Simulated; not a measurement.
Results of a calculation; reference values are marked as such.
Species: Es80+. Configuration: [Ar] 3d1 (the NIST ground configuration).

Code: a radial shooting solver on a logarithmic mesh with Libxc functionals. Model: Dirac Kohn-Sham, BLYP, spin-unpolarised, spherical densities, point nucleus; open shells are shared between the two j in proportion to 2j + 1.

Energy parts (eV):
part                       energy
total                  -705280.27
kinetic                 960017.76
electron-nucleus      -1722374.43
Hartree                  64769.15
exchange-correlation     -7692.75

Orbitals (lengths in bohr, moments of r in powers of bohr):
orbital  occ.  eigenvalue (eV)      <r^2>       <r^4>
1s1/2       2        -146219.8  0.0002103   1.301e-07
2s1/2       2        -33748.00   0.003019  0.00001642
2p1/2       2        -32904.41   0.002044   9.157e-06
2p3/2       4        -27269.04   0.003160  0.00001947
3s1/2       2        -13140.56    0.01798   0.0004839
3p1/2       2        -12819.77    0.01583   0.0003939
3p3/2       4        -11320.33    0.02059   0.0006478
3d3/2     0.4        -10926.00    0.01482   0.0003695
3d5/2     0.6        -10617.49    0.01603   0.0004240
4s1/2       0        -6851.620    0.06523    0.005923
4p1/2       0        -6711.878    0.06191    0.005440
4p3/2       0        -6139.735    0.07522    0.007934
4d3/2       0        -5966.788    0.06562    0.006275
4d5/2       0        -5844.810    0.06905    0.006910

The highest occupied level is 3d5/2 at -10617.5 eV. For comparison, the ionisation energy in NIST's Atomic Spectra Database is 11010 eV (theoretical). In exact Kohn-Sham theory the highest level is minus the ionisation energy, but local and semilocal functionals leave it too shallow, through self-interaction and a potential that decays too fast; potentials with the right tail come closer. Summed over all electrons, <r^2> = 0.1887 bohr^2, which gives a Langevin (diamagnetic) susceptibility term of -0.149 x 10^-6 cm^3/mol. The density falls to 0.001 e/bohr^3 at r = 0.43 bohr.

Run on one thread of a shared host, so times are rough (Arm Neoverse N1): 0.12 s of CPU time, 0.12 s wall, 13 iterations on 2476 mesh points.

Beside tabulated values, note that spin-unpolarised runs miss the spin-polarisation part of the exchange energy of open shells.
